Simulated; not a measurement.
Question: All-electron atom: Rf4+ in [Rn] 5f14 (the NIST ground configuration). Calculated with a radial shooting solver on a logarithmic mesh with Libxc functionals: scalar-relativistic Kohn-Sham, PBEsol, spin-unpolarised, spherical densities, finite nucleus; Fermi nuclear charge, rms radius 5.95 fm (estimated from 0.836 A^(1/3) + 0.57 fm). Some entries of the table are withheld. Estimate them.

| orbital | occ. | eigenvalue (eV) | <r> (bohr) |
|---|---|---|---|
| 1s | 2 | -157635.6 | 0.01124 |
| 2s | 2 | -31008.90 | 0.04713 |
| 2p | 6 | -24447.99 | 0.04577 |
| 3s | 2 | -8154.445 | 0.1222 |
| 3p | 6 | -6381.408 | 0.1295 |
| 3d | 10 | -5128.097 | (1) |
| 4s | 2 | -2249.989 | 0.2616 |
| 4p | 6 | -1674.034 | (2) |
| 4d | 10 | -1196.445 | 0.2970 |
| 4f | 14 | -725.9966 | 0.2851 |
| 5s | 2 | -562.5286 | 0.5252 |
| 5p | 6 | -375.2489 | 0.5997 |
| 5d | 10 | -208.3284 | 0.6882 |
| 6s | 2 | -116.0953 | (3) |
| 6p | 6 | -71.6005 | 1.422 |
| 5f | 14 | -56.3148 | 0.9302 |

Answer: 
(1) 3d <r> (bohr): 0.1187
(2) 4p <r> (bohr): 0.2876
(3) 6s <r> (bohr): 1.136

The calculation behind this needed 0.23 s (wall time) on one thread (processor not recorded).
